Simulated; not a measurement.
The gradient vanishes at this geometry of C2H10Ge2.

```xyz
14

C     -1.3231    -0.3162    -0.4552
Ge     0.4836    -1.1140    -0.2616
Ge     2.2622     0.5675    -0.1853
C     -1.7520     0.5627     0.7212
H     -2.0195    -1.1480    -0.5877
H     -1.3343     0.2524    -1.3881
H      0.5332    -1.9551     1.0354
H      0.7558    -2.0683    -1.4467
H      2.0917     1.5184     1.0164
H      3.6445    -0.1031    -0.0652
H      2.2587     1.4253    -1.4673
H     -2.7590     0.9604     0.5696
H     -1.7595     0.0023     1.6590
H     -1.0823     1.4154     0.8553
```
Charge 0, spin multiplicity 1.

Task: Minimum or saddle, according to B3LYP (VWN5)/def2-TZVP, restricted?

Result: Minimum. Harmonic wavenumbers (cm⁻¹): 49, 71, 102, 218, 237, 257 (the lowest ones). Another start of this set ends 8.85 kcal/mol lower at this level ([CH3][GeH]([CH3])[GeH3]; Cs).
